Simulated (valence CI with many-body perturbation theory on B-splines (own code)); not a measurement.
**Hyperfine factors and g values of Fr⁷³⁺**

Computed by configuration interaction combined with many-body perturbation theory (CI+MBPT): four valence electrons over a frozen Dirac-Fock core [Ne], radial functions for each j: 11 s, 11 p, 10 d, 8 f, 5 g, 2 h, with the one-electron correlation potential Σ1, the two-electron term Σ2, the three-electron term Σ3, Breit, model QED; selected CI, second order for the rest, scaled by the run's own slope (own B-spline code, finite nucleus).

No measured spectrum was set against this ion. As an estimate, large intervals hold to a few tenths of a per cent, small ones and those within an open d or f shell to about a per cent. Among the levels kept, up to 590 cm⁻¹ of a level comes from second order outside the variational space, and about a tenth of that is noise between levels of different J, which matters for small intervals.

A/g_I is the dipole constant over the nuclear g factor μ/I (μ in nuclear magnetons, uniformly magnetised nucleus), B/Q the quadrupole constant per barn. Both hold the static response of the core; the bare values leave it out. Large factors of s and p1/2 electrons are usually good to 5 to 10 %; those of open d and f shells near neutrality can be off by tens of per cent, and small factors of p3/2, d and f electrons come from cancelling terms and can be off by a factor of two or in sign, in half-filled shells by more. B is blank for J = 1/2, where it vanishes, and for nearly pure S terms. Energies count from the lowest level. Levels with J = 0 are left out.

Levels are named by their leading jj configuration (3d3/2^4 stands for four electrons in 3d with j = 3/2), which in mixed levels can hold well under half, so a name can repeat and another be missing. Letters in brackets count levels of one name in rising energy.

| Level | E (× 10³ cm⁻¹) | g | A/g_I (MHz) | A/g_I bare | B/Q (MHz/b) | B/Q bare |
| --- | --- | --- | --- | --- | --- | --- |
| (3s^2 3p1/2 3p3/2) J=1 | 6254.3 | 1.483 | -656000 | -641000 | 398000 | 394000 |
| (3s^2 3p1/2 3p3/2) J=2 | 6342.7 | 1.151 | 1420000 | 1400000 | 761000 | 753000 |
| (3s 3p1/2^2 3p3/2) J=2 | 8044.1 | 1.495 | 3470000 | 3420000 | 760000 | 751000 |
| (3s 3p1/2^2 3p3/2) J=1 | 8293.0 | 1.044 | -2350000 | -2300000 | 368000 | 365000 |
| (3s^2 3p1/2 3d3/2) J=2 | 8433.6 | 0.749 | 1310000 | 1290000 | 164000 | 168000 |
| (3s^2 3p1/2 3d3/2) J=1 | 8907.0 | 0.891 | -1320000 | -1280000 | 148000 | 149000 |
| (3s^2 3p1/2 3d5/2) J=2 | 10019 | 1.275 | -605000 | -589000 | 123000 | 125000 |
| (3s^2 3p1/2 3d5/2) J=3 | 10039 | 1.095 | 821000 | 813000 | 134000 | 137000 |
| (3s 3p1/2^2 3d3/2) J=1 | 10269 | 0.455 | -2990000 | -2930000 | 70000 | 71800 |
| (3s 3p1/2^2 3d3/2) J=2 | 10345 | 1.103 | 3380000 | 3330000 | 136000 | 140000 |
| (3s 3p1/2^2 3d5/2) J=3 | 11808 | 1.328 | 2230000 | 2200000 | 130000 | 133000 |
| (3s 3p1/2^2 3d5/2) J=2 | 11948 | 1.031 | -2050000 | -2010000 | 105000 | 108000 |
| (3s^2 3p3/2^2) J=2 | 12672 | 1.309 | 388000 | 386000 | 35600 | 35200 |
| (3s 3p1/2 3p3/2^2) J=2 [a] | 14188 | 1.522 | 2110000 | 2080000 | 101000 | 99300 |
| (3s 3p1/2 3p3/2^2) J=3 | 14382 | 1.305 | 3050000 | 3000000 | 32200 | 32000 |
| (3s 3p1/2 3p3/2^2) J=2 [b] | 14615 | 1.088 | 399000 | 399000 | -20200 | -19700 |
| (3s 3p1/2 3p3/2^2) J=1 [a] | 14634 | 1.255 | 2110000 | 2070000 | -521000 | -516000 |
| (3s 3p1/2 3p3/2^2) J=1 [b] | 14758 | 1.323 | 2560000 | 2520000 | 447000 | 442000 |
| (3s^2 3p3/2 3d3/2) J=3 | 15059 | 1.066 | 389000 | 390000 | 894000 | 888000 |
| (3s^2 3p3/2 3d3/2) J=1 | 15138 | 1.116 | 505000 | 503000 | -400000 | -398000 |
| (3s^2 3p3/2 3d3/2) J=2 | 15145 | 1.051 | -58500 | -49500 | -48300 | -47800 |
| (3s^2 3p3/2 3d5/2) J=4 | 16209 | 1.232 | 194000 | 197000 | 966000 | 959000 |
| (3s 3p1/2 3p3/2 3d3/2) J=2 [a] | 16241 | 1.121 | 829000 | 822000 | -39600 | -39100 |
| (3s^2 3p3/2 3d5/2) J=2 | 16314 | 1.210 | 122000 | 126000 | -516000 | -509000 |
| (3s 3p1/2 3p3/2 3d3/2) J=1 [a] | 16319 | 1.105 | 1170000 | 1160000 | -361000 | -359000 |
| (3s 3p1/2 3p3/2 3d3/2) J=3 [a] | 16377 | 1.113 | 1970000 | 1940000 | 298000 | 296000 |
| (3p1/2^2 3p3/2^2) J=2 | 16483 | 1.219 | 1320000 | 1310000 | -50400 | -50800 |
| (3s^2 3p3/2 3d5/2) J=3 | 16515 | 1.205 | 211000 | 213000 | -55700 | -52100 |
| (3s 3p1/2 3p3/2 3d3/2) J=4 | 16551 | 1.135 | 2390000 | 2360000 | 825000 | 820000 |
| (3s^2 3p3/2 3d5/2) J=1 | 16624 | 1.069 | -69500 | -61700 | 129000 | 129000 |
| (3s 3p1/2 3p3/2 3d3/2) J=2 [b] | 16682 | 0.906 | 1560000 | 1540000 | -279000 | -275000 |
| (3s 3p1/2 3p3/2 3d3/2) J=3 [b] | 16761 | 1.201 | 1920000 | 1890000 | 668000 | 662000 |
| (3s 3p1/2 3p3/2 3d3/2) J=1 [b] | 16807 | 1.599 | 4980000 | 4890000 | 278000 | 276000 |
| (3s 3p1/2 3p3/2 3d3/2) J=3 [c] | 16842 | 0.976 | 471000 | 470000 | 662000 | 659000 |

The calculation behind this took 2 min on one thread of AMD EPYC 7R43 (Zen 3). The host was shared with other jobs.
